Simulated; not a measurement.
Species: Ir18+. Configuration: [Kr] 4d10 4f12 5s1.

All-electron calculation, scalar-relativistic Kohn-Sham, SCAN, spin-polarised, spherical densities, finite nucleus; open shells are filled with parallel spins first (spin-orbit coupling, left out, can overturn this in heavy ions); meta-GGA in the generalised Kohn-Sham scheme; Fermi nuclear charge, rms radius 5.4032 fm. Program: a radial shooting solver on a logarithmic mesh with Libxc functionals.

Energy parts (eV):
total: -481799.70
kinetic: 535774.18
electron-nucleus: -1170027.78
Hartree: 161480.77
exchange-correlation: -9026.87

Orbitals (lengths in bohr, moments of r in powers of bohr; r(90%) holds 90 % of the orbital's charge):
1s up: occ. 1; eigenvalue (eV) -76629.77; r(90%) 0.0318
1s down: occ. 1; eigenvalue (eV) -76629.42; r(90%) 0.0318
2s up: occ. 1; eigenvalue (eV) -13786.23; r(90%) 0.114
2s down: occ. 1; eigenvalue (eV) -13785.89; r(90%) 0.114
2p up: occ. 3; eigenvalue (eV) -12031.33; r(90%) 0.108
2p down: occ. 3; eigenvalue (eV) -12030.99; r(90%) 0.108
3s up: occ. 1; eigenvalue (eV) -3560.784; r(90%) 0.279
3s down: occ. 1; eigenvalue (eV) -3558.943; r(90%) 0.279
3p up: occ. 3; eigenvalue (eV) -3044.422; r(90%) 0.286
3p down: occ. 3; eigenvalue (eV) -3042.419; r(90%) 0.286
3d up: occ. 5; eigenvalue (eV) -2475.086; r(90%) 0.269
3d down: occ. 5; eigenvalue (eV) -2473.331; r(90%) 0.268
4s up: occ. 1; eigenvalue (eV) -1088.425; r(90%) 0.600
4s down: occ. 1; eigenvalue (eV) -1084.711; r(90%) 0.600
4p up: occ. 3; eigenvalue (eV) -916.3413; r(90%) 0.642
4p down: occ. 3; eigenvalue (eV) -912.7272; r(90%) 0.642
4d up: occ. 5; eigenvalue (eV) -704.2191; r(90%) 0.691
4d down: occ. 5; eigenvalue (eV) -700.4258; r(90%) 0.690
4f up: occ. 7; eigenvalue (eV) -468.1222; r(90%) 0.759
4f down: occ. 5; eigenvalue (eV) -463.8530; r(90%) 0.758
5s up: occ. 1; eigenvalue (eV) -458.1309; r(90%) 1.19

The highest occupied level is 5s up at -458.13 eV. The density falls to 0.001 e/bohr^3 at r = 1.68 bohr. For comparison, the ionisation energy in NIST's Atomic Spectra Database is 472 eV (theoretical). In exact Kohn-Sham theory the highest level is minus the ionisation energy, but local and semilocal functionals leave it too shallow, through self-interaction and a potential that decays too fast; potentials with the right tail come closer. Spin moment in Bohr magnetons: 3. The electron density at the nucleus is 1.947e+06 e/bohr^3 (large components only).

Run on one thread of a shared host, so times are rough (Arm Neoverse V2): 0.19 s of CPU time, 0.19 s wall, 12 iterations on 2189 mesh points.

Empty levels of this run are not shown, since the potential may be unsettled where no density lies.
